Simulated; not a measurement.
The niobium ion Nb2+, 39 electrons, occupied as [Kr] 4d1 5d2 (not the ground configuration). All-electron calculation, scalar-relativistic Kohn-Sham, BLYP, spin-polarised, spherical densities, point nucleus; open shells are filled with parallel spins first (spin-orbit coupling, left out, can overturn this in heavy ions). Program: a radial shooting solver on a logarithmic mesh with Libxc functionals.

Normalised radial functions P(r) = r R(r), r in bohr:

```
   r/bohr * 4s up, o 4d up (the largest magnitude, 1.07, reaches the edge; | marks zero, & curves that meet)
 0.001429                             o*
 0.002219                             o *
 0.003473                             o *
 0.005393                             o  *
  0.00844                             o    *
  0.01311                             o    *
  0.02051                             o     *
  0.03211                             o   *
  0.04985                            *|o
  0.07802                      *      | o
   0.1211                    *        |    o
   0.1896                             |*       o
   0.2944                             |         o   *
   0.4608                             |    o *
   0.7213           *        o        |
     1.12  *      o                   |
    1.753          o     *            |
    2.722                    o      * |
     4.26                           o *
    6.615                             &
    10.35                             &
```

4s up: eigenvalue -89.633 eV, 3 radial nodes at r = 0.0458, 0.185, 0.531 bohr, <r> = 1.14 bohr, 90 % of the charge inside 1.65 bohr. 4d up: eigenvalue -30.120 eV, 1 radial node at r = 0.549 bohr, <r> = 1.65 bohr, 90 % of the charge inside 2.52 bohr.

The run behind this needed 0.2 s on one thread (processor not recorded).
